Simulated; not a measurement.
## Molecular dynamics of BClFH2N

Input:

```yaml
crystal:
  periodic: [false, false, false]
  atoms:
    - { symbol: B, position_ang: [-0.006542, 0.021715, 0.041301] }
    - { symbol: "N", position_ang: [-0.048725, -0.029236, 1.449978] }
    - { symbol: H, position_ang: [-0.899156, 0.00966, 1.938359] }
    - { symbol: H, position_ang: [0.805638, 0.207084, 1.984666] }
    - { symbol: F, position_ang: [1.163053, 0.126311, -0.618737] }
    - { symbol: Cl, position_ang: [-1.553261, -0.121226, -0.822458] }
basis:
  gaussian: { orbitals: def2-SVP }
hamiltonian:
  xc: revpbe
  dispersion: d4
md:
  timestep: 1.0
  n_steps: 250
  ensemble: nve
  temperature: 1000.0
  initial_velocities: maxwell_boltzmann
  seed: 579120
  masses: [{ species: H, mass: 10.0 }]
```

Command:

```bash
$ dft run input.yaml --threads 1 --pin off --max-ram 2048MiB --backend cpu --events-out ev --progress --plain --runs-dir out
```

It goes on from the last frame of an earlier run, with new velocities.

Output, in part (step lines, the closing report, with atoms numbered from 0):

```
md step     0: t =     0.00 fs  T =  1000.0 K  F+E_penalty+E_count = -17431.21299743 eV  E_kin = 0.517040 eV  conserved = -17430.69595744 eV  (26 SCF iters)
[... lines left out ...]
Total energy: -17430.93478259 eV, -640.5750381481 hartree
Atom 0 at    -0.143115     0.071933     0.067512 Å, force     0.786367    -0.347454     3.209793 eV/Å
Atom 1 at     0.008235     0.026562     1.517323 Å, force    -2.492352     0.286046    -1.263607 eV/Å
Atom 2 at    -0.785795     0.149445     2.168512 Å, force     0.537822    -0.285168    -0.345036 eV/Å
Atom 3 at     0.908889    -0.051999     1.951345 Å, force     0.691959     0.134719     0.217734 eV/Å
Atom 4 at     0.995814     0.174687    -0.554363 Å, force     2.203711     0.240140    -1.413365 eV/Å
Atom 5 at    -1.505597    -0.150859    -0.947083 Å, force    -1.727508    -0.028283    -0.405519 eV/Å
Dipole moment:    -0.005964     0.023089     0.496125 e Å
```

The steps, from the saved trajectory:

| time (fs) | T (K) | potential energy less start (eV) | conserved less start (meV/atom) |
| --- | --- | --- | --- |
| 0 | 1000 | 0.000 | 0.00 |
| 8 | 509 | 0.257 | 0.55 |
| 16 | 864 | 0.071 | 0.05 |
| 24 | 673 | 0.170 | 0.07 |
| 32 | 551 | 0.234 | 0.26 |
| 40 | 304 | 0.362 | 0.41 |
| 48 | 550 | 0.233 | -0.03 |
| 56 | 462 | 0.279 | 0.04 |
| 64 | 506 | 0.257 | 0.30 |
| 72 | 549 | 0.236 | 0.39 |
| 80 | 690 | 0.161 | 0.09 |
| 88 | 673 | 0.170 | 0.20 |
| 96 | 736 | 0.138 | 0.36 |
| 104 | 718 | 0.148 | 0.38 |
| 112 | 707 | 0.153 | 0.20 |
| 120 | 674 | 0.169 | 0.08 |
| 128 | 250 | 0.391 | 0.53 |
| 136 | 454 | 0.284 | 0.32 |
| 144 | 465 | 0.278 | 0.17 |
| 152 | 392 | 0.316 | 0.27 |
| 160 | 408 | 0.309 | 0.52 |
| 168 | 775 | 0.118 | 0.22 |
| 176 | 766 | 0.122 | 0.11 |
| 184 | 800 | 0.104 | 0.15 |
| 192 | 516 | 0.253 | 0.49 |
| 200 | 723 | 0.144 | 0.20 |
| 208 | 653 | 0.180 | 0.19 |
| 216 | 584 | 0.217 | 0.26 |
| 224 | 241 | 0.395 | 0.46 |
| 232 | 585 | 0.216 | 0.12 |
| 240 | 406 | 0.310 | 0.43 |
| 248 | 464 | 0.280 | 0.43 |

All steps were run. The conserved energy stayed within 0.66 meV per atom of its start (net change 0.37 meV per atom), so the integration is sound. Over the second half the temperature averaged 0.53 of the 1000 K drawn at the start: a run that starts near a minimum puts about half its kinetic energy into the potential. A run of 0.25 ps of so small a system gives no equilibrium averages.

The same pairs are bonded in the first frame and the last. Pairs count as bonded within 1.25 times the sum of covalent radii (0.12 Å more for H–H).

Last frame:

```xyz
6
Properties=species:S:1:pos:R:3
B -0.143 0.072 0.068
N 0.008 0.027 1.517
H -0.786 0.149 2.168
H 0.909 -0.052 1.951
F 0.996 0.175 -0.554
Cl -1.506 -0.151 -0.947
```

The run took 5.8 min on 1 thread of AMD EPYC 7R43 64-Core Processor (Zen 3) (shared host), peak memory 0.13 GiB.
